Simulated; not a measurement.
Gas-phase reaction R1 + 2 R2 + 3 R3 → 5 P1 + P2, each structure at its B3LYP-D3(BJ)/def2-SVP stationary point, reached from a drawn start (curvature not checked).
P1: H2 (SMILES [H][H]), charge 0, multiplicity 1.
R1: HCl (SMILES Cl), charge 0, multiplicity 1.
R2, NH3 (SMILES N) (charge 0, multiplicity 1):
| atom | x (Å) | y (Å) | z (Å) |
|---|---|---|---|
| N | 0.0000 | 0.0000 | 0.3063 |
| H | 0.0000 | 0.9375 | -0.1021 |
| H | 0.8119 | -0.4688 | -0.1021 |
| H | -0.8119 | -0.4688 | -0.1021 |
R3: SiH4 (SMILES [SiH4]), charge 0, multiplicity 1.
P2: ClH9N2Si3 (SMILES [SiH3]N[SiH](Cl)N[SiH3]), charge 0, multiplicity 1.

P less R. No zero-point or thermal terms. One arrangement of each flexible species, with no search for the lowest.

Cores are frozen in the correlated methods.

Codes used: the program with Gaussian orbitals. Each number belongs to the level named beside it.

One of these levels gives -56.28 kcal/mol for the reaction energy. Which?
A. SCS-MP2/cc-pV(T+d)Z
B. SVWN5/def2-TZVPP
C. PBE/def2-TZVPP
D. HF/cc-pV(Q+d)Z

A, SCS-MP2/cc-pV(T+d)Z. The others give -38.02 (HF/cc-pV(Q+d)Z), -51.06 (SVWN5/def2-TZVPP), -43.60 (PBE/def2-TZVPP)
